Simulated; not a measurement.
W(CNMe)(CO)5 (C7H3NO5W). Total charge 0; singlet. Geometry r2SCAN-D4/def2-SVP, basis def2-TZVP.

Cartesian coordinates in Å:
```
W -0.873 -0.797 0.144
C 0.687 0.626 -0.113
N 1.551 1.413 -0.256
C 2.582 2.354 -0.427
H 3.108 2.519 0.526
H 2.167 3.314 -0.772
H 3.307 1.994 -1.173
C -2.380 -2.169 0.393
O -3.227 -2.940 0.532
C -1.761 0.444 1.542
O -2.255 1.134 2.321
C 0.027 -2.025 -1.255
O 0.528 -2.710 -2.034
C 0.217 -1.709 1.647
O 0.824 -2.217 2.483
C -1.951 0.128 -1.360
O -2.552 0.642 -2.198
```

```csv
run,HOMO (eV),LUMO (eV)
A,-6.24,-1.75
B,-6.08,-1.96
C,-6.41,-1.53
D,-5.76,-2.28
E,-5.60,-2.37
```

In the def2 sets W takes a core potential; there is no spin–orbit coupling. B3LYP takes the VWN-RPA correlation.

**Question.** The runs used B3LYP, PBE, PBE0, r2SCAN, r2SCANh. Estimate which is which.

**Answer.** A B3LYP (20 % exact exchange); B r2SCANh (10 % exact exchange); C PBE0 (25 % exact exchange); D r2SCAN (0 % exact exchange); E PBE (0 % exact exchange). Exact exchange lowers occupied and raises empty levels; among semilocal functionals meta-GGAs tend to open the gap a little, and such runs are hard to tell apart. The gap grows from 3.24 eV (PBE) to 4.88 eV (PBE0).

Run times: 5 timed runs behind this (inputs of 17 atoms) took 15 to 36 s of wall time each (median 26 s), on 4 threads of Arm Neoverse V2. Among them: r2SCAN-D4/def2-TZVP single point, 23 s. Launch command: `dft run in.yaml --threads 4 --pin off --events-out ev --progress --plain --max-ram 6963MiB`. The hosts were shared, so the times are rough. The program was a development build.
